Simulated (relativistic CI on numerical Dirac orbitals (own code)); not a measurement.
# Forbidden transitions in Lr⁹⁶⁺

These numbers are calculated, not measured: Dirac-Coulomb-Breit CI, orbitals from a KLI potential per configuration, model QED (radiative potential, 1s self-energy scaled to tabulated hydrogen-like ionisation energies), unscaled Slater integrals (own radial code, finite nucleus).

CI space (outside the closed core 1s2): 2s²2p³, 2s2p⁴, 2p⁵, 2s²2p²3s, 2s²2p²3p, 2s²2p²3d, 2p⁴3s, 2p⁴3p, 2p⁴3d, 2s2p³3s, 2s2p³3p, 2s²2p²4s, 2s2p³3d, 2s²2p²4p, 2s²2p²4d, 2s²2p²4f, 2s²2p3s², 2s²2p3s3p, 2s²2p3s3d, 2s²2p²5s, 2s²2p3p², 2s²2p²5p, 2s²2p²5d, 2s²2p²5f, 2s²2p²5g, 2s²2p3p3d, 2s2p³4s, 2s2p²3s², 2s²2p3d², 2s2p³4p, 2s2p³4d, 2s2p³4f, 2s2p²3s3p, 2s2p²3s3d, 2s2p²3p², 2s2p²3p3d. Levels of other configurations are missing.

| λ vac (Å) | Lower | Upper | Type | A (s⁻¹) | gf | Branching (%) |
| --- | --- | --- | --- | --- | --- | --- |
| 0.3774 | 2s²2p³ ²P°3/2 [1] | 2s²2p²4f ²P°1/2 [176] | E2 | 4.22e+13 | 1.80e-03 | 3.2 |
| 0.3774 | 2s²2p³ ²P°3/2 [1] | 2s²2p²4f ²D°3/2 [175] | E2 | 3.13e+13 | 2.67e-03 | 2.4 |
| 0.3805 | 2s²2p³ ²P°3/2 [1] | 2s²2p²4p ²D°5/2 [152] | E2 | 4.19e+12 | 5.46e-04 | 2.3 |
| 0.3807 | 2s²2p³ ²P°3/2 [1] | 2s²2p²4p ²F°7/2 [150] | E2 | 5.53e+12 | 9.62e-04 | 3.0 |
| 0.3808 | 2s²2p³ ²P°3/2 [1] | 2s²2p²4p ²D°3/2 [149] | E2 | 5.52e+12 | 4.80e-04 | 3.0 |
| 0.4317 | 2s²2p³ ²P°3/2 [1] | 2s²2p²5f ²F°7/2 [94] | E2 | 3.08e+13 | 6.89e-03 | 4.5 |
| 0.4563 | 2s²2p³ ²P°3/2 [1] | 2s2p³3d ²F°7/2 [85] | E2 | 7.67e+13 | 1.91e-02 | 3.5 |
| 0.4576 | 2s²2p³ ²P°3/2 [1] | 2s2p³3d ²P°1/2 [84] | E2 | 1.33e+14 | 8.32e-03 | 2.0 |
| 0.4581 | 2s²2p³ ²P°3/2 [1] | 2s2p³3d ²D°3/2 [83] | E2 | 1.31e+14 | 1.64e-02 | 2.5 |
| 0.4636 | 2s²2p³ ²P°3/2 [1] | 2s2p³3d ⁴D°1/2 [79] | E2 | 7.59e+13 | 4.89e-03 | 4.8 |
| 0.4639 | 2s²2p³ ²P°3/2 [1] | 2s2p³3d ²F°5/2 [78] | E2 | 3.82e+13 | 7.40e-03 | 4.1 |
| 0.4639 | 2s²2p³ ²P°3/2 [1] | 2s2p³3d ²D°3/2 [77] | E2 | 5.67e+13 | 7.32e-03 | 3.9 |
| 0.4664 | 2s²2p³ ²P°3/2 [1] | 2s2p³3d ²F°7/2 [71] | E2 | 7.63e+13 | 1.99e-02 | 20.6 |
| 0.4665 | 2s²2p³ ²P°3/2 [1] | 2s2p³3d ⁴D°5/2 [70] | E2 | 4.46e+13 | 8.74e-03 | 6.0 |
| 0.4764 | 2s²2p³ ⁴S°3/2 [2] | 2s²2p²3p ⁴D°7/2 [185] | E2 | 7.22e+12 | 1.97e-03 | 8.0 |
| 0.4772 | 2s²2p³ ²P°3/2 [1] | 2s²2p²3p ²P°1/2 [50] | E2 | 5.99e+12 | 4.09e-04 | 6.7 |
| 0.4780 | 2s²2p³ ²P°3/2 [1] | 2s²2p²3p ²D°5/2 [49] | E2 | 9.09e+12 | 1.87e-03 | 12.7 |
| 0.4789 | 2s²2p³ ²P°3/2 [1] | 2s²2p²3p ²F°7/2 [47] | E2 | 8.20e+12 | 2.25e-03 | 11.0 |
| 0.4789 | 2s²2p³ ⁴S°3/2 [2] | 2s²2p²4f ²F°5/2 [179] | E2 | 2.97e+13 | 6.12e-03 | 2.4 |
| 0.4789 | 2s²2p³ ²P°3/2 [1] | 2s²2p²3p ²D°3/2 [46] | E2 | 9.37e+12 | 1.29e-03 | 13.1 |
| 0.4790 | 2s²2p³ ⁴S°3/2 [2] | 2s²2p²4f ⁴D°7/2 [177] | E2 | 5.89e+13 | 1.62e-02 | 4.6 |
| 0.4790 | 2s²2p³ ²D°5/2 [3] | 2s²2p²4f ²F°7/2 [181] | E2 | 4.29e+13 | 1.18e-02 | 3.4 |
| 0.4790 | 2s²2p³ ²D°5/2 [3] | 2s²2p²4f ²G°9/2 [180] | E2 | 5.40e+13 | 1.86e-02 | 4.3 |
| 0.4791 | 2s²2p³ ²P°3/2 [1] | 2s²2p²3p ⁴D°5/2 [44] | E2 | 2.07e+12 | 4.28e-04 | 3.1 |
| 0.4801 | 2s²2p³ ²P°3/2 [1] | 2s²2p²4f ²F°7/2 [43] | E2 | 5.02e+13 | 1.39e-02 | 4.0 |
| 0.4807 | 2s²2p³ ²P°1/2 [4] | 2s²2p²4f ²P°3/2 [184] | E2 | 3.85e+13 | 5.34e-03 | 3.1 |
| 0.4868 | 2s²2p³ ²P°3/2 [1] | 2s²2p²4p ²P°3/2 [39] | E2 | 4.62e+12 | 6.57e-04 | 2.6 |
| 0.6544 | 2s²2p³ ⁴S°3/2 [2] | 2s²2p²3p ²P°1/2 [50] | E2 | 7.54e+12 | 9.68e-04 | 8.4 |
| 0.6549 | 2s²2p³ ²D°5/2 [3] | 2s²2p²3p ²P°1/2 [50] | E2 | 1.38e+13 | 1.78e-03 | 15.5 |
| 0.6579 | 2s²2p³ ⁴S°3/2 [2] | 2s²2p²3p ⁴D°5/2 [44] | E2 | 6.74e+12 | 2.62e-03 | 10.0 |
| 0.6581 | 2s²2p³ ²D°5/2 [3] | 2s²2p²3p ²F°7/2 [47] | E2 | 7.59e+12 | 3.94e-03 | 10.2 |
| 0.6582 | 2s²2p³ ²D°5/2 [3] | 2s²2p²3p ²D°3/2 [46] | E2 | 5.76e+12 | 1.50e-03 | 8.0 |
| 0.6588 | 2s²2p³ ²P°3/2 [1] | 2s²2p²3p ²P°3/2 [16] | E2 | 1.06e+13 | 2.76e-03 | 16.2 |
| 0.6598 | 2s²2p³ ²P°1/2 [4] | 2s²2p²3p ²D°5/2 [49] | E2 | 4.24e+12 | 1.66e-03 | 5.9 |
| 0.6600 | 2s²2p³ ²P°1/2 [4] | 2s²2p²3p ⁴S°3/2 [48] | E2 | 4.16e+12 | 1.09e-03 | 6.3 |
| 0.6601 | 2s2p⁴ ⁴P5/2 [5] | 2s2p³3p ⁴D7/2 [58] | E2 | 6.97e+12 | 3.64e-03 | 11.2 |
| 0.7356 | 2s²2p³ ²D°5/2 [3] | 2s²2p²3p ²P°3/2 [28] | E2 | 1.02e+13 | 3.32e-03 | 31.6 |
| 0.7384 | 2s²2p³ ²P°3/2 [8] | 2s²2p²3p ²D°5/2 [100] | E2 | 1.30e+13 | 6.39e-03 | 35.6 |
| 0.7390 | 2s²2p³ ⁴S°3/2 [2] | 2s²2p²3p ²F°5/2 [27] | E2 | 2.63e+12 | 1.29e-03 | 14.0 |
| 0.7394 | 2s²2p³ ⁴S°3/2 [2] | 2s²2p²3p ⁴D°3/2 [26] | E2 | 1.07e+13 | 3.52e-03 | 65.0 |
| 0.7398 | 2s²2p³ ²D°5/2 [3] | 2s²2p²3p ²F°5/2 [27] | E2 | 1.05e+13 | 5.18e-03 | 56.1 |
| 0.7411 | 2s²2p³ ²P°3/2 [1] | 2s²2p²3p ²P°1/2 [15] | E2 | 1.87e+13 | 3.08e-03 | 89.9 |
| 0.7441 | 2s²2p³ ²P°1/2 [4] | 2s²2p²3p ²F°5/2 [27] | E2 | 3.65e+12 | 1.82e-03 | 19.4 |
| 1.2689 | 2s²2p²3d ²D3/2 [17] | 2s²2p²5g ²G7/2 [95] | E2 | 8.58e+12 | 1.66e-02 | 2.2 |
| 1.3280 | 2s²2p²3d ²D5/2 [18] | 2s²2p²5g ²G9/2 [96] | E2 | 9.19e+12 | 2.43e-02 | 2.4 |

Terms are leading LS components. Brackets give the number of a level in order of energy, since labels repeat. The list gives strong lines, with weight on those to low levels, among the lowest 276 of 1461 levels, so that lines to higher ones, which can be the strongest, are missing. Levels whose partners in the same complex of configurations lie outside the list can be far off, and so can their lines. Rates are taken at the computed energies, electric ones in the length gauge.

At this charge energies of transitions that change n are usually good to better than 1 %, and those within a shell (Δn = 0) to a few per cent.

LS names give the leading component of a level, which can be under half, so a name can repeat, a term be missing and a line seem to break the LS rules.

Time and hardware: the calculation behind this took 2.4 s (wall time) on one thread (processor not recorded).
